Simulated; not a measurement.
The numbers below are computed, except where a source is named.
Ionisation ladder of curium, from Cm22+ to Cm43+. Each ion is in the ground configuration listed by NIST, and IE = E(next ion) - E(this ion). Code: a radial shooting solver on a logarithmic mesh with Libxc functionals. Model: scalar-relativistic Kohn-Sham, BLYP, spin-polarised, spherical densities, finite nucleus; open shells are filled with parallel spins first (spin-orbit coupling, left out, can overturn this in heavy ions); Fermi nuclear charge, rms radius 5.8153 fm.

species           configuration  E (hartree)  IE, Delta-SCF (eV)  -e(HOMO) (eV)     HOMO  <r> HOMO (bohr)  IE, NIST (eV)    kind  error (eV)
Cm22+             [Xe] 4f14 5d6  -31030.2679              583.84         569.21  5d down            0.725            580  theory        +3.8
Cm23+             [Xe] 4f14 5d5  -31008.8122              622.19         607.07    5d up            0.718            611  theory       +11.2
Cm24+             [Xe] 4f14 5d4  -30985.9470              653.48         638.22    5d up            0.712            657  theory        -3.5
Cm25+             [Xe] 4f14 5d3  -30961.9321              685.04         669.67    5d up            0.705            689  theory        -4.0
Cm26+             [Xe] 4f14 5d2  -30936.7574              716.83         701.37    5d up            0.699            723  theory        -6.2
Cm27+             [Xe] 4f14 5d1  -30910.4142              748.78         733.27    5d up            0.693            755  theory        -6.2
Cm28+                 [Xe] 4f14  -30882.8969              927.92         911.34       5p            0.635            910  theory       +17.9
Cm29+    [Kr] 4d10 4f14 5s2 5p5  -30848.7963              962.64         946.08  5p down            0.631            950  theory       +12.6
Cm30+    [Kr] 4d10 4f14 5s2 5p4  -30813.4198              997.40         980.81  5p down            0.626            990  theory        +7.4
Cm31+    [Kr] 4d10 4f14 5s2 5p3  -30776.7661              1040.6         1023.5    5p up            0.622           1030  theory       +10.6
Cm32+    [Kr] 4d10 4f14 5s2 5p2  -30738.5256              1076.4         1059.4    5p up            0.619           1140  theory       -63.6
Cm33+    [Kr] 4d10 4f14 5s2 5p1  -30698.9668              1112.2         1095.2    5p up            0.615           1180  theory       -67.8
Cm34+        [Kr] 4d10 4f14 5s2  -30658.0956              1300.1         1281.7       5s            0.564           1300  theory        +0.1
Cm35+        [Kr] 4d10 4f14 5s1  -30610.3186              1342.6         1323.9    5s up            0.561           1340  theory        +2.6
Cm36+            [Kr] 4d10 4f14  -30560.9773              1592.3         1558.9       4f            0.313           1480  theory      +112.3
Cm37+            [Kr] 4d10 4f13  -30502.4615              1660.9         1627.0  4f down            0.310           1560  theory      +100.9
Cm38+            [Kr] 4d10 4f12  -30441.4246              1730.5         1696.2  4f down            0.307           1650  theory       +80.5
Cm39+            [Kr] 4d10 4f11  -30377.8306              1801.0         1766.3  4f down            0.304           1730  theory       +71.0
Cm40+            [Kr] 4d10 4f10  -30311.6441              1872.5         1837.3  4f down            0.301           1810  theory       +62.5
Cm41+             [Kr] 4d10 4f9  -30242.8305              1944.9         1909.3  4f down            0.298           1890  theory       +54.9
Cm42+             [Kr] 4d10 4f8  -30171.3561              2018.2         1982.2  4f down            0.296           1980  theory       +38.2
Cm43+             [Kr] 4d10 4f7  -30097.1880              2110.6         2073.6    4f up            0.292           2060  theory       +50.6

Reference values: NIST Atomic Spectra Database (exp. = measured, semi-emp. = semi-empirical, theory = theoretical value adopted there). The ionisation energy per charge of the ion left behind rises most, in proportion, at Cm28+ ([Xe] 4f14), from 26.742 to 31.997 eV. Open shells are spherical and high-spin; term and fine-structure splittings are not resolved. Spin-orbit splitting is averaged out at the scalar-relativistic level.

Timing: 23 timed runs behind this took 0.23 to 0.31 s of wall time each (median 0.27 s), on one thread (processor not recorded).
